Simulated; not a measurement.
Program: an electronic-structure code. Geometries: PBE0-D4/def2-TZVP. ΔE: electronic, gas phase. CCSD(T)/CBS is the MP2 limit (def2-TZVPP, def2-QZVPP) plus CCSD(T) − MP2 in def2-TZVPP, frozen cores. This one scheme is used for every species. Double bonds are as drawn, so ΔE can hold a change between cis and trans. DFT in def2-TZVPP. One conformer a species, not always the lowest.

Consider the ligand exchange at the Si–C bond: `O[SiH](O)/C=C/[SiH3]` + `B/C=C/O` → `B/C=C/O[SiH3]` + `C=C[SiH](O)O`.

| level | ΔE (kJ/mol) | difference from CCSD(T)/CBS |
| --- | --- | --- |
| PBE0-D4 | -66.4 | 11.7 |
| PBE | -62.5 | 15.6 |
| PBE0 | -67.2 | 10.9 |
| MP2/def2-TZVPP | -79.9 | -1.8 |
| CCSD/def2-TZVPP | -81.0 | -2.9 |
| HF/def2-QZVPP | -95.7 | -17.6 |
| MP2/def2-QZVPP | -80.2 | -2.1 |
| SCS-MP2/def2-QZVPP | -84.0 | -5.9 |
| HF/CBS(def2) | -95.9 | -17.8 |
| MP2/CBS(def2) | -79.6 | -1.5 |
| CCSD(T)/CBS | -78.1 | 0 |

Largest T1 diagnostic among the species: 0.013.

From PBE to PBE0 (25 % exact exchange), in def2-TZVPP and without D4, ΔE moves by −4.8 kJ/mol. In def2-TZVPP, CCSD(T) changes the Hartree–Fock value by +16.1 kJ/mol (the triples alone add +2.6 kJ/mol) and MP2 changes it by +14.5 kJ/mol.

CCSD(T)/CBS has its own doubt, a few kJ/mol and more with outer-core shells, so smaller differences from it don't rank the levels.

Wall-clock times of runs on species here (9 to 14 atoms): PBE0-D4/def2-TZVPP single point (4 runs), 1.8 to 29 s each on 2 to 4 threads, plus one NVIDIA H100 GPU for one of the runs; PBE0-D4/def2-TZVP vibrational analysis, 2.1 min on 4 threads. They ran on various AMD EPYC and Arm Neoverse processors. The hosts and some GPUs were shared with other jobs. The program was a development build.
